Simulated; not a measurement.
## Cost against result

The pair of Cu⁺ (SMILES [Cu+], atom 1) and C$_{2}$H$_{3}$N (SMILES CC#N, atoms 2–7), both closed shells, in one local arrangement (a lower one may exist), relaxed at PBE0-D4/def2-TZVP:

```csv
atom,x (Å),y (Å),z (Å)
Cu1,-1.0430,0.0021,-3.2272
C2,0.3245,-0.0006,1.0021
C3,-0.1195,0.0002,-0.3651
N4,-0.4730,0.0008,-1.4550
H5,1.1266,-0.7319,1.1239
H6,0.6944,0.9928,1.2653
H7,-0.5101,-0.2633,1.6559
```

Interaction energies are counterpoise-corrected; the time is that of the whole pair.

Program: an electronic-structure code. Basis: as named in each row. Cores are frozen in the correlated methods. The 3s and 3p shells of Cu and Zn are frozen; filled d shells are correlated. B3LYP uses VWN-RPA correlation. Extrapolation: Hartree–Fock as exp(−7.88 √X), correlation as X^−2.97.

Times are rough, for one single point on 4 threads of a shared host (Intel Xeon 6975P-C).

The estimate by CCSD(T) at an estimated basis limit (MP2 extrapolated from triple and quadruple zeta, plus CCSD(T) − MP2 in triple zeta) is -56.91 kcal/mol.

| method | basis | time (s) | interaction energy (kcal/mol) | method less estimate |
| --- | --- | --- | --- | --- |
| SPW92 | def2-SVP | under 1 | -75.79 | -18.88 |
| B3LYP-D4 | 6-31G | under 1 | -68.34 | -11.43 |
| PBE-D4 | def2-SVP | under 1 | -64.75 | -7.84 |
| PBE0-D4 | def2-SVP | under 1 | -58.50 | -1.59 |
| CCSD(T) | def2-SVP | 1 | -46.46 | 10.44 |
| revPBE-D4 | def2-TZVPPD | 1 | -64.31 | -7.40 |
| BLYP-D4 | def2-TZVPPD | 1 | -67.40 | -10.50 |
| B3LYP-D4 | def2-TZVPPD | 2 | -62.62 | -5.71 |
| HSE06-D4 | def2-TZVPPD | 2 | -61.55 | -4.64 |
| wB97M-V | def2-SVP | 2 | -56.57 | 0.33 |
| PBE-D4 | def2-TZVPPD | 2 | -68.54 | -11.64 |
| PBE0-D4 | def2-TZVPPD | 2 | -61.67 | -4.77 |
| r2SCAN-D4 | def2-TZVPPD | 2 | -68.32 | -11.42 |
| HF | STO-3G | 3 | -32.75 | 24.15 |
| B2PLYP | def2-TZVPPD | 3 | -59.56 | -2.65 |
| wB97X-V | def2-TZVPPD | 3 | -59.35 | -2.44 |
| B97M-V | def2-TZVPPD | 4 | -66.20 | -9.29 |
| wB97M-V | def2-TZVPPD | 4 | -58.62 | -1.71 |
| MP2 | def2-QZVPPD | 10 | -58.39 | -1.49 |
| PBE-D4 | STO-3G | 18 | -79.02 | -22.12 |
| CCSD(T) | def2-TZVPPD | 24 | -53.53 | 3.38 |

T1 diagnostic: at most 0.021.
